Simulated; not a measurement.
Reactions of C2H6B2, SMILES `BB1CC1`.

Isolated molecules relaxed with PBE0-D4/def2-TZVP; ΔE leaves out vibrations. CBS: MP2 limit from def2 TZ/QZ plus the TZ coupled-cluster correction, frozen cores. For As, Ge outer-core shells are correlated without core-valence functions, which leaves a few kJ/mol of doubt a bond. Scalar relativity is left out up to krypton. Each species was taken in one conformer, which may not be the lowest.

(1) Order these by ΔE at CCSD(T)/CBS, lowest first. (Best estimate.)
A. `BB1CC1` + `[SiH3]BOC[SiH3]` → `[SiH3]BB1CC1` + `BOC[SiH3]`
B. `BB1CC1` + `C#C[SiH](C)Cl` → `B[SiH](C)C#C` + `ClB1CC1`
C. `BB1CC1` + `C[SiH2]C[AsH2]` → `[AsH2]CB1CC1` + `B[SiH2]C`
D. `BB1CC1` + `CO[SiH](C)F` → `B[SiH](F)OC` + `CB1CC1`
E. `BB1CC1` + `C[CH2][GeH2][Cl]` → `CB1CC1` + `B[CH2][GeH2][Cl]`

Largest T1 diagnostic: 0.016, for `[SiH3]BB1CC1`.

Results:

(1) E (-50.1 kJ/mol), A (-25.2 kJ/mol), C (+22.0 kJ/mol), D (+59.5 kJ/mol), B (+69.0 kJ/mol).

Wall times of runs on species here: PBE0-D4/def2-TZVP vibrational analysis (10 runs), 82 s to 11 min each. They ran on 2 to 4 threads of various AMD EPYC and Arm Neoverse processors (where recorded). Some shared hosts; development build.
